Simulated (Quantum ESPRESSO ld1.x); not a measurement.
ld1.x (Quantum ESPRESSO 7.5) input

```
 &input
    atom='Am',
    iswitch=1,
    rel=1,
    lsd=1,
    dft='PW',
    config='[Rn] 5f7 6d2',
    prefix='ld1',
    max_out_wfc=37,
    file_charge='ld1.rho',
 /
```

Output (excerpt):

```
     Program LD1 v.7.5 starts

     --------------------------- All-electron run ----------------------------

     scalar relativistic calculation

     atomic number is 95.00
     dft =PW   lsd =1 sic =0 latt =0  beta=0.20 tr2=1.0E-14
     Exchange-correlation= PW
                           (   1   4   0   0   0   0   0)
     mesh =2145 r(mesh) =  99.29777 a.u. xmin = -8.00 dx = 0.00800
     1 Ry =  13.60569312 eV, c = 137.03599908

     n l     nl                  e(Ry)          e(Ha)          e(eV)
     1 0     1S 1( 1.00)     -9229.0262     -4614.5131   -125567.2980
     2 0     2S 1( 1.00)     -1746.9292      -873.4646    -23768.1826
     2 1     2P 1( 3.00)     -1433.3757      -716.6878    -19502.0693
     3 0     3S 1( 1.00)      -445.4526      -222.7263     -6060.6910
     3 1     3P 1( 3.00)      -359.1724      -179.5862     -4886.7888
     4 0     4S 1( 1.00)      -115.4211       -57.7105     -1570.3838
     4 1     4P 1( 3.00)       -87.2933       -43.6467     -1187.6860
     3 2     3D 1( 5.00)      -288.2929      -144.1464     -3922.4243
     5 0     5S 1( 1.00)       -25.9246       -12.9623      -352.7219
     5 1     5P 1( 3.00)       -17.0809        -8.5404      -232.3971
     4 2     4D 1( 5.00)       -60.3853       -30.1926      -821.5834
     6 0     6S 1( 1.00)        -3.7516        -1.8758       -51.0432
     5 2     5D 1( 5.00)        -8.1653        -4.0827      -111.0951
     4 3     4F 1( 7.00)       -32.3135       -16.1568      -439.6478
     6 1     6P 1( 3.00)        -1.6818        -0.8409       -22.8821
     5 3     5F 1( 7.00)        -0.1993        -0.0996        -2.7116
     6 2     6D 1( 2.00)        -0.0983        -0.0492        -1.3377
     1 0     1S 2( 1.00)     -9229.0265     -4614.5132   -125567.3022
     2 0     2S 2( 1.00)     -1746.9254      -873.4627    -23768.1304
     2 1     2P 2( 3.00)     -1433.3722      -716.6861    -19502.0220
     3 0     3S 2( 1.00)      -445.4016      -222.7008     -6059.9971
     3 1     3P 2( 3.00)      -359.1194      -179.5597     -4886.0683
     4 0     4S 2( 1.00)      -115.3824       -57.6912     -1569.8578
     4 1     4P 2( 3.00)       -87.2575       -43.6288     -1187.1988
     3 2     3D 2( 5.00)      -288.2497      -144.1249     -3921.8370
     5 0     5S 2( 1.00)       -25.7525       -12.8762      -350.3805
     5 1     5P 2( 3.00)       -16.8641        -8.4320      -229.4477
     4 2     4D 2( 5.00)       -60.3459       -30.1730      -821.0479
     6 0     6S 2( 1.00)        -3.4857        -1.7429       -47.4258
     5 2     5D 2( 5.00)        -7.9074        -3.9537      -107.5859
     4 3     4F 2( 7.00)       -32.2588       -16.1294      -438.9032
     6 1     6P 2( 3.00)        -1.4641        -0.7320       -19.9199
     5 3     5F 2( 0.00)         0.0012         0.0006         0.0166
     6 2     6D 2( 0.00)        -0.0054        -0.0027        -0.0734

     final scf error:  3.2E-15 reached in  38 iterations

     Etot =  -60751.072452 Ry,  -30375.536226 Ha, -826560.448679 eV
     Total magnetization:    9.00 Bohr mag.

     Ekin =   72582.414810 Ry,   36291.207405 Ha,  987534.062032 eV
     Encl = -154888.609023 Ry,  -77444.304512 Ha,-2107366.882614 eV
     Eh   =   22527.258548 Ry,   11263.629274 Ha,  306498.966707 eV
     Exc  =    -972.136787 Ry,    -486.068394 Ha,  -13226.594803 eV

     normalization and overlap integrals

     s(1S/1S) =  1.000000  <r> =   0.0130  <r2> =    0.0002  r(max) =   0.0076
     s(1S/2S) = -0.058807
     s(1S/3S) = -0.025635
     s(1S/4S) = -0.013090
     s(1S/5S) = -0.006680
     s(1S/6S) = -0.002984
     s(2S/2S) =  1.000000  <r> =   0.0545  <r2> =    0.0035  r(max) =   0.0459
     s(2S/3S) = -0.017000
     s(2S/4S) = -0.008247
     s(2S/5S) = -0.004157
     s(2S/6S) = -0.001852
     s(2P/2P) =  1.000000  <r> =   0.0513  <r2> =    0.0032  r(max) =   0.0397
     s(2P/3P) = -0.012663
     s(2P/4P) = -0.005865
     s(2P/5P) = -0.002833
     s(2P/6P) = -0.001099
     s(3S/3S) =  1.000000  <r> =   0.1409  <r2> =    0.0227  r(max) =   0.1298
     s(3S/4S) = -0.006150
     s(3S/5S) = -0.002974
     s(3S/6S) = -0.001313
     s(3P/3P) =  1.000000  <r> =   0.1459  <r2> =    0.0247  r(max) =   0.1340
     s(3P/4P) = -0.005008
     s(3P/5P) = -0.002321
     s(3P/6P) = -0.000893
     s(4S/4S) =  1.000000  <r> =   0.3040  <r2> =    0.1042  r(max) =   0.2888
     s(4S/5S) = -0.002193
     s(4S/6S) = -0.000942
     s(4P/4P) =  1.000000  <r> =   0.3291  <r2> =    0.1229  r(max) =   0.3104
     s(4P/5P) = -0.001753
     s(4P/6P) = -0.000658
     s(3D/3D) =  1.000000  <r> =   0.1329  <r2> =    0.0206  r(max) =   0.1097
     s(3D/4D) = -0.003683
     s(3D/5D) = -0.001515
     s(3D/6D) = -0.000290
     s(5S/5S) =  1.000000  <r> =   0.6259  <r2> =    0.4379  r(max) =   0.5982
     s(5S/6S) = -0.000635
     s(5P/5P) =  1.000000  <r> =   0.7072  <r2> =    0.5613  r(max) =   0.6637
     s(5P/6P) = -0.000435
     s(4D/4D) =  1.000000  <r> =   0.3408  <r2> =    0.1335  r(max) =   0.3129
     s(4D/5D) = -0.001282
     s(4D/6D) = -0.000241
     s(6S/6S) =  1.000000  <r> =   1.3820  <r2> =    2.1365  r(max) =   1.2588
     s(5D/5D) =  1.000000  <r> =   0.8254  <r2> =    0.7737  r(max) =   0.7484
     s(5D/6D) = -0.000154
     s(4F/4F) =  1.000000  <r> =   0.3340  <r2> =    0.1301  r(max) =   0.2709
     s(4F/5F) = -0.000625
     s(6P/6P) =  1.000000  <r> =   1.7464  <r2> =    3.4497  r(max) =   1.5252
     s(5F/5F) =  1.000000  <r> =   1.3651  <r2> =    2.4180  r(max) =   0.9590
     s(6D/6D) =  1.000000  <r> =   3.8254  <r2> =   18.4517  r(max) =   2.5046
     s(1S/1S) =  1.000000  <r> =   0.0130  <r2> =    0.0002  r(max) =   0.0076
     s(1S/2S) = -0.058807
     s(1S/3S) = -0.025636
     s(1S/4S) = -0.013088
     s(1S/5S) = -0.006702
     s(1S/6S) = -0.002953
     s(2S/2S) =  1.000000  <r> =   0.0545  <r2> =    0.0035  r(max) =   0.0459
     s(2S/3S) = -0.017001
     s(2S/4S) = -0.008246
     s(2S/5S) = -0.004171
     s(2S/6S) = -0.001832
     s(2P/2P) =  1.000000  <r> =   0.0513  <r2> =    0.0032  r(max) =   0.0397
     s(2P/3P) = -0.012664
     s(2P/4P) = -0.005865
     s(2P/5P) = -0.002845
     s(2P/6P) = -0.001072
     s(3S/3S) =  1.000000  <r> =   0.1409  <r2> =    0.0227  r(max) =   0.1298
     s(3S/4S) = -0.006150
     s(3S/5S) = -0.002984
     s(3S/6S) = -0.001299
     s(3P/3P) =  1.000000  <r> =   0.1459  <r2> =    0.0247  r(max) =   0.1340
     s(3P/4P) = -0.005008
     s(3P/5P) = -0.002331
     s(3P/6P) = -0.000871
     s(4S/4S) =  1.000000  <r> =   0.3040  <r2> =    0.1043  r(max) =   0.2888
     s(4S/5S) = -0.002200
     s(4S/6S) = -0.000932
     s(4P/4P) =  1.000000  <r> =   0.3291  <r2> =    0.1229  r(max) =   0.3104
     s(4P/5P) = -0.001760
     s(4P/6P) = -0.000641
     s(3D/3D) =  1.000000  <r> =   0.1329  <r2> =    0.0206  r(max) =   0.1097
     s(3D/4D) = -0.003683
     s(3D/5D) = -0.001523
     s(3D/6D) = -0.000183
     s(5S/5S) =  1.000000  <r> =   0.6245  <r2> =    0.4360  r(max) =   0.5934
     s(5S/6S) = -0.000631
     s(5P/5P) =  1.000000  <r> =   0.7053  <r2> =    0.5583  r(max) =   0.6637
     s(5P/6P) = -0.000427
     s(4D/4D) =  1.000000  <r> =   0.3407  <r2> =    0.1335  r(max) =   0.3129
     s(4D/5D) = -0.001289
     s(4D/6D) = -0.000152
     s(6S/6S) =  1.000000  <r> =   1.3918  <r2> =    2.1689  r(max) =   1.2689
     s(5D/5D) =  1.000000  <r> =   0.8228  <r2> =    0.7694  r(max) =   0.7484
     s(5D/6D) = -0.000098
     s(4F/4F) =  1.000000  <r> =   0.3338  <r2> =    0.1300  r(max) =   0.2709
     s(6P/6P) =  1.000000  <r> =   1.7757  <r2> =    3.5739  r(max) =   1.5374
     s(5F/5F) =  0.000000  <r> =   0.0000  <r2> =    0.0000  r(max) =  99.2978
     s(6D/6D) =  1.000000  <r> =   7.0427  <r2> =   72.4749  r(max) =   2.8925

     ------------------------ End of All-electron run ------------------------
```

Run on one thread of a shared host, so times are rough (Intel(R) Xeon(R) Processor @ 2.60GHz): 1.5 s of CPU time, 2.2 s wall, 38 iterations on 2145 mesh points.
